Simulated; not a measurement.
Problem. All-electron atom: Rf2+ in [Rn] 5f14 7s2 (the NIST ground configuration). Method: scalar-relativistic Kohn-Sham, XLYP, spin-polarised, spherical densities, finite nucleus; Fermi nuclear charge, rms radius 5.95 fm (estimated from 0.836 A^(1/3) + 0.57 fm); computed with a radial shooting solver on a logarithmic mesh with Libxc functionals. Some entries of the table are withheld. Estimate them.

orbital  occ.  eigenvalue (eV)  <1/r> (bohr^-1)
1s          2        -157684.2            156.3
2s          2              (1)            36.93
2p          6        -24434.13              (2)
3s          2        -8137.680            13.40
3p          6        -6362.714            11.05
3d         10        -5108.600              (3)
4s          2        -2230.794            5.875
4p          6        -1654.274            4.963
4d         10        -1176.305            4.466
4f         14        -705.6054            4.123
5s          2        -542.3399            2.745
5p          6              (4)            2.303
5d         10        -188.0560            1.943
6s          2         -95.8038            1.174
6p          6              (5)           0.8971
5f         14         -36.0448            1.410
7s          2         -20.3252           0.4437
6d          0         -18.1994           0.5641
7p          0         -12.7901           0.3297

Solution. 
(1) 2s eigenvalue (eV): -31002.18
(2) 2p <1/r> (bohr^-1): 28.36
(3) 3d <1/r> (bohr^-1): 10.07
(4) 5p eigenvalue (eV): -355.0522
(5) 6p eigenvalue (eV): -51.7270

The calculation behind this took 0.56 s of wall time on one thread (processor not recorded).
